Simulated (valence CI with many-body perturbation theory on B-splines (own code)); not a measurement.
Sensitivity of CI+MBPT for Cf⁹³⁺

Calculated by valence CI with perturbative core correlation (CI+MBPT): three valence electrons over a frozen Dirac-Fock core [He], radial functions for each j: 6 s, 6 p, 5 d, 3 f, 1 g, with the one-electron correlation potential Σ1, the two-electron term Σ2, the three-electron term Σ3, Breit, model QED; selected CI, second order for the rest, scaled by the run's own slope (own B-spline code, finite nucleus).

No measured spectrum was set against this ion. As an estimate, large intervals hold to a few tenths of a per cent, small ones and those within an open d or f shell to about a per cent.

The reference run has the lowest level (2s^2 2p1/2) J=1/2 and an ionisation energy of 37107.0 eV. Its largest variational space holds 3125 state functions.

Levels are named by their leading jj configuration (3d3/2^4 stands for four electrons in 3d with j = 3/2), which in mixed levels can hold well under half, so a name can repeat and another be missing. Letters in brackets count levels of one name in rising energy.

Changed runs:
A. highest l with Σ1, explicit Σ2 and valence Breit (higher l get mean screening factors) 3 → 1
B. shift of the energy in Σ1 (hartree) 0 → 51.2
C. factor on the speed of light 1 → 100; QED terms on → off
D. cutoff of virtual states (hartree) 19208 → 1536 (bad on purpose)

Excitation energies of the reference run in × 10³ cm⁻¹, and shifts in cm⁻¹:

| Level | Reference | A | B | C | D |
| --- | --- | --- | --- | --- | --- |
| (2s 2p1/2^2) J=1/2 | 3671.3 | +1610 | -23 | -2388818 | +1390 |
| (2s^2 2p3/2) J=3/2 | 45190 | -176 | +29 | -45187292 | -6628 |
| (2s 2p1/2 2p3/2) J=3/2 [a] | 47780 | -531 | +6.0 | -46495949 | -5722 |
| (2s 2p1/2 2p3/2) J=5/2 | 48119 | -107 | +5.9 |  | -6310 |
| (2s 2p1/2 2p3/2) J=3/2 [b] | 49066 | +1252 | +6.0 | -46728971 | -5546 |
| (2s 2p1/2 2p3/2) J=1/2 | 49082 | +1086 | +6.0 |  | -5835 |
| (2p1/2^2 2p3/2) J=3/2 | 52795 | +2501 | -17 |  | -3646 |
| (2s 2p3/2^2) J=5/2 | 93134 | -324 | +35 |  | -11668 |
| (2s 2p3/2^2) J=1/2 | 94464 | +1601 | +35 |  | -10129 |
| (2s 2p3/2^2) J=3/2 | 94472 | +1018 | +35 | -91338254 | -10916 |
| (2p1/2 2p3/2^2) J=3/2 | 97349 | +888 | +12 |  | -10321 |
| (2p1/2 2p3/2^2) J=5/2 | 97497 | +880 | +12 | -92782748 | -10148 |
| Ionisation energy (eV) | 37107.0 | -0.2 | +0.0061 | -6462.0 | -1.4 |

A blank means that the level has no clear partner in that run.

Run times: 5 timed runs behind this took 2.5 to 5.9 s of wall time each (median 3.4 s), on one thread of Intel Xeon 6975P-C (Granite Rapids). The hosts were shared, so the times are rough.
